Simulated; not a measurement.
Calculated with an electronic-structure code (gas phase, PBE0-D4/def2-TZVP geometries, no zero-point term in ΔE). CCSD(T)/CBS is the MP2 limit (def2-TZVPP, def2-QZVPP) plus CCSD(T) − MP2 in def2-TZVPP, frozen cores. Double bonds are as drawn, so ΔE can hold a change between cis and trans. Functionals use def2-TZVPP. B3LYP here is the variant with VWN-RPA as its local correlation; programs differ in this. For Ge outer-core shells are correlated without core-valence functions, which leaves a few kJ/mol of doubt a bond. Scalar relativity is left out up to krypton. Each species was taken in one conformer, which may not be the lowest.

Reaction (substitution at a C–C bond): `C/C(F)=C(\F)C(F)(F)F` + `[OH][GeH2][F]` → `[F][GeH2][O]C(F)(F)F` + `C/C(F)=C\F`

Q: Is it downhill or uphill in electronic energy at CCSD(T)/CBS, and by how much? (An estimate is asked.)

A: the program gave: Downhill: ΔE = -16.6 kJ/mol.

Q: What do these levels give: B3LYP-D4, ωB97M-V, B2PLYP, PBE, r2SCAN, B3LYP, HF/def2-TZVPP, SCS-MP2/def2-TZVPP, CCSD/def2-TZVPP, MP2/def2-QZVPP, HF/CBS(def2), MP2/CBS(def2)? (Best estimate.)

A: the program gave: B3LYP-D4 -20.0, ωB97M-V -20.7, B2PLYP -19.3, PBE -14.0, r2SCAN -18.0, B3LYP -20.7, HF/def2-TZVPP -38.8, SCS-MP2/def2-TZVPP -18.8, CCSD/def2-TZVPP -21.7, MP2/def2-QZVPP -14.9, HF/CBS(def2) -39.0, MP2/CBS(def2) -13.8 kJ/mol.

Largest T1 diagnostic among the species: 0.012.

In def2-TZVPP, CCSD(T) changes the Hartree–Fock value by +19.8 kJ/mol (the triples alone add +2.6 kJ/mol) and MP2 changes it by +22.6 kJ/mol. From PBE to PBE0 (25 % exact exchange), in def2-TZVPP and without D4, ΔE moves by −5.5 kJ/mol.

Wall times of runs on species here (6 to 12 atoms): CCSD(T)/def2-QZVPP single point, 3.1 s on one NVIDIA H100 GPU, with 2 threads; PBE0-D4/def2-TZVP vibrational analysis (3 runs), 44 s to 2.8 min each on 2 threads, plus one NVIDIA H100 GPU for one of the runs. The processor was AMD EPYC 7R13 (where recorded). Some hosts and some GPUs were shared with other jobs. The program was a development build.
